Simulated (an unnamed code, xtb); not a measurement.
One start relaxed at several levels (xtb for GFN2-xTB, else the unnamed code in def2-TZVP; the unnamed code runs restricted): C5H8Si (intended: SMILES C1=C[SiH2]C=CC1), unrefined distance-geometry conformer 4.

```xyz
14

C     -0.5961     0.9153     1.0426
C     -1.3962     0.7982    -0.0460
Si    -0.7766    -0.3833    -1.3377
C      0.7071    -1.2870    -0.6627
C      1.1482    -0.8234     0.5328
C      0.8515     0.5804     0.9272
H     -1.0532     1.2569     1.9777
H     -2.3161     1.3481    -0.1485
H     -1.8035    -1.2869    -1.8168
H     -0.2459     0.4628    -2.4377
H      1.1714    -2.1038    -1.1765
H      1.7134    -1.5148     1.1660
H      1.3402     0.8070     1.8762
H      1.2560     1.2305     0.1036
```
Charge 0, spin multiplicity 1.

Bonds are judged by distance (1.2 times the sum of covalent radii, 1.32 for bridging hydrogen, 1.5 where pieces are held stiffly; atoms across a flat four-ring of two O, N, S or halogen bridges, and doubly bridged s-block atoms, are not joined).

```
level     first stationary point  lowering from it (kcal/mol)  final structure  point group   C–C bonds (Å)  C–Si bonds (Å)   C–H bonds (Å)  lowest mode (cm⁻¹)  rough cost (core-s, shared machine)
--------  ----------------------  ---------------------------  ---------------  -----------  --------------  --------------  --------------  ------------------  -----------------------------------
GFN2-xTB                 minimum                          0.0       same bonds          C2v  1.327 to 1.495           1.872  1.082 to 1.099                  55                                    -
PBE                      minimum                          0.0       same bonds          C2v  1.345 to 1.501           1.862  1.095 to 1.109                 100                                  700
PBE0                     minimum                          0.0       same bonds          C2v      (withheld)      (withheld)      (withheld)          (withheld)                                 1000
```

Task: Estimate the withheld PBE0 entries.

Result: 
- PBE0, C–C bonds (Å): 1.334 to 1.494
- PBE0, C–Si bonds (Å): 1.852
- PBE0, C–H bonds (Å): 1.087 to 1.100
- PBE0, lowest mode (cm⁻¹): 106
